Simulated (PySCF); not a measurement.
## InEt2Ph: computed shieldings and shifts

InEt2Ph, C10H15In, point group C1.

Cartesian coordinates in Å; atom numbers follow the order of the lines, from 1:
```xyz
26

In    0.5852    0.9225   -0.0330
C     2.7454    0.7459   -0.3022
C     3.4817    0.3733    0.9827
H     3.1302    1.6938   -0.7111
H     2.9144   -0.0220   -1.0754
H     4.5703    0.2813    0.8224
H     3.3425    1.1250    1.7772
H     3.1379   -0.5913    1.3909
C    -0.5668    2.7506    0.2745
C    -1.5871    3.0174   -0.8296
H     0.1247    3.6008    0.3841
H    -1.0770    2.6381    1.2466
H    -2.1944    3.9162   -0.6231
H    -1.1069    3.1803   -1.8084
H    -2.2905    2.1784   -0.9574
C    -0.5435   -0.9302   -0.0459
C     0.0807   -2.1543   -0.3379
C    -0.6346   -3.3523   -0.3447
C    -1.9994   -3.3484   -0.0570
C    -2.6421   -2.1462    0.2368
C    -1.9182   -0.9531    0.2415
H     1.1514   -2.1810   -0.5669
H    -0.1269   -4.2932   -0.5742
H    -2.5629   -4.2850   -0.0610
H    -3.7120   -2.1386    0.4621
H    -2.4434   -0.0220    0.4789
```

GIAO calculations in PySCF on the PBE0-D3(BJ)/def2-SVP structure: isolated species, scalar relativity only through the core potential, equivalent atoms averaged; basis pcSseg-1 (def2-TZVP on In).

(1) Give the isotropic shieldings (ppm) with KT2, PBE0.

(2) And the chemical shifts, against references computed in the same way?

(3) Which part of the shielding of C16 depends on the functional?

Answers

(1) 
| atoms | environment | KT2 | PBE0 |
| --- | --- | --- | --- |
| C16 | carbon bonded to 2 C, In | 36.6 | 28.8 |
| C17/C21 | carbon bonded to 2 C, H | 50.8 | 40.8 |
| C19 | carbon bonded to 2 C, H | 58.1 | 49.0 |
| C18/C20 | carbon bonded to 2 C, H | 59.8 | 50.8 |
| C3/C10 | carbon bonded to C, 3 H | 169.4 | 171.9 |
| C2/C9 | carbon bonded to C, In, 2 H | 169.7 | 176.0 |
| H22/H26 | hydrogen on a carbon bonded to 2 C | 23.54 | 23.33 |
| H24 | hydrogen on a carbon bonded to 2 C | 23.99 | 23.77 |
| H23/H25 | hydrogen on a carbon bonded to 2 C | 24.01 | 23.78 |
| H6/H7/H8/H13/H14/H15 | hydrogen on a carbon bonded to C | 29.75 | 29.89 |
| H4/H5/H11/H12 | hydrogen on a carbon bonded to C, In | 29.77 | 30.12 |
| HOMO–LUMO gap (eV) | – | 3.47 | 5.36 |

(2) 
```tsv
atoms	nucleus, reference	KT2	PBE0
C16	$^{13}$C, TMS	146.6	155.6
C17/C21	$^{13}$C, TMS	132.4	143.6
C19	$^{13}$C, TMS	125.1	135.4
C18/C20	$^{13}$C, TMS	123.4	133.6
C3/C10	$^{13}$C, TMS	13.8	12.5
C2/C9	$^{13}$C, TMS	13.5	8.4
H22/H26	$^{1}$H, TMS	7.64	7.93
H24	$^{1}$H, TMS	7.19	7.49
H23/H25	$^{1}$H, TMS	7.17	7.49
H6/H7/H8/H13/H14/H15	$^{1}$H, TMS	1.43	1.37
H4/H5/H11/H12	$^{1}$H, TMS	1.41	1.15
```

(3) Diamagnetic: KT2 257, PBE0 257 ppm; paramagnetic: KT2 -220, PBE0 -228 ppm. The diamagnetic part, set mainly by inner electrons, hardly moves; the paramagnetic part goes with low-lying magnetically allowed excitations and carries the spread.

In is described by an effective core potential, so it has no shielding of its own here; spin–orbit effects on the atoms bonded to it, which can be large, are absent, and the values of these neighbours are rough.

Wall time of the runs with 26 atoms in the input: PBE0/pcSseg-1 In:def2-TZVP NMR shielding, 96 s; KT2/pcSseg-1 In:def2-TZVP NMR shielding, 99 s. They ran on 2 threads of AMD EPYC 7R43. This isn't a like-for-like benchmark. The hosts were shared with other jobs.
